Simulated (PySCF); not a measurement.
Intended: C$_{5}$H$_{7}$O, doublet, geometry from GFN2-xTB, CCSD/STO-3G (PySCF).

Input for PySCF:
```python
from pyscf import gto, scf, cc

mol = gto.Mole()
mol.atom = '''
    O     0.86621014    1.85237695    0.41932361
    C     0.38773803    0.78407659    0.14767026
    C     1.13031082   -0.53613109    0.11823589
    C     0.10007293   -1.55394979   -0.15458499
    C    -1.26070984   -0.97661338   -0.25052557
    C    -1.05781867    0.53986589   -0.23544941
    H     1.66128402   -0.68928119    1.06737361
    H     1.91559679   -0.49273990   -0.64885048
    H     0.29771513   -2.60671782   -0.19899775
    H    -1.88455267   -1.29697329    0.59621214
    H    -1.78395604   -1.31528364   -1.15171294
    H    -1.21184967    0.97718791   -1.22415264
    H    -1.72147821    1.06130286    0.45346232
'''
mol.basis = 'sto-3g'
mol.spin = 1
mol.verbose = 4
mol.build()

mf = scf.UHF(mol)
mf.kernel()

mycc = cc.CCSD(mf)
mycc.max_cycle = 3
mycc.kernel()
print('E(CCSD) = %.10f' % mycc.e_tot)
```

What the program printed (banner, timings and long lists left out):

```
SCF conv_tol = 1e-09
SCF conv_tol_grad = None
SCF max_cycles = 50
direct_scf = True
direct_scf_tol = 1e-13
number electrons alpha = 23  beta = 22
Set gradient conv threshold to 3.16228e-05
init E= -266.401904430783

cycle= 1 E= -264.716850983465  delta_E= 1.69  |g|= 0.477  |ddm|= 3.29
cycle= 2 E= -264.836940235607  delta_E= -0.12  |g|= 0.358  |ddm|= 0.981
cycle= 3 E= -264.9009836152  delta_E= -0.064  |g|= 0.0487  |ddm|= 0.395
cycle= 4 E= -264.90457737207  delta_E= -0.00359  |g|= 0.0166  |ddm|= 0.125
cycle= 5 E= -264.904977812961  delta_E= -0.0004  |g|= 0.00694  |ddm|= 0.0405
cycle= 6 E= -264.905054501091  delta_E= -7.67e-05  |g|= 0.00196  |ddm|= 0.0216
cycle= 7 E= -264.905062589461  delta_E= -8.09e-06  |g|= 0.00117  |ddm|= 0.00608
cycle= 8 E= -264.90506654347  delta_E= -3.95e-06  |g|= 0.00102  |ddm|= 0.00324
cycle= 9 E= -264.905069899403  delta_E= -3.36e-06  |g|= 0.00103  |ddm|= 0.00263
cycle= 10 E= -264.90506705435  delta_E= 2.85e-06  |g|= 0.000988  |ddm|= 0.00222
cycle= 11 E= -264.905046978137  delta_E= 2.01e-05  |g|= 0.00042  |ddm|= 0.0246
cycle= 12 E= -264.905044876574  delta_E= 2.1e-06  |g|= 0.000194  |ddm|= 0.00924
cycle= 13 E= -264.905044826401  delta_E= 5.02e-08  |g|= 7.22e-05  |ddm|= 0.00211
cycle= 14 E= -264.905044831143  delta_E= -4.74e-09  |g|= 1.98e-05  |ddm|= 0.000473
cycle= 15 E= -264.905044831846  delta_E= -7.04e-10  |g|= 9.93e-06  |ddm|= 8.6e-05
Extra cycle  E= -264.905044832043  delta_E= -1.97e-10  |g|= 7.44e-06  |ddm|= 2.16e-05
converged SCF energy = -264.905044832043  <S^2> = 0.76636742  2S+1 = 2.016301

******** <class 'pyscf.cc.uccsd.UCCSD'> ********
CC2 = 0
CCSD nocc = (np.int64(23), np.int64(22)), nmo = (37, 37)
max_cycle = 3
direct = 0
conv_tol = 1e-07
conv_tol_normt = 1e-06
diis_space = 6
diis_start_cycle = 0
diis_start_energy_diff = 1e+09
Init t2, MP2 energy = -0.295633219875616
Init E_corr(UCCSD) = -0.295633219947101
cycle = 1  E_corr(UCCSD) = -0.342620625039789  dE = -0.0469874051  norm(t1,t2) = 0.101058
cycle = 2  E_corr(UCCSD) = -0.360684666566996  dE = -0.0180640415  norm(t1,t2) = 0.0370405
cycle = 3  E_corr(UCCSD) = -0.36911378839363  dE = -0.00842912183  norm(t1,t2) = 0.0182479
UCCSD not converged
E(UCCSD) = -265.2741586204371  E_corr = -0.3691137883936301
E(CCSD) = -265.2741586204
```

### Question
Diagnose this run.

### Answer
mycc.max_cycle is too small. The run doesn't converge: `UCCSD not converged`. Mend: leave the default.
```diff
 mycc = cc.CCSD(mf)
-mycc.max_cycle = 3
 mycc.kernel()
```
The mended run converges to -265.27659 Eh.
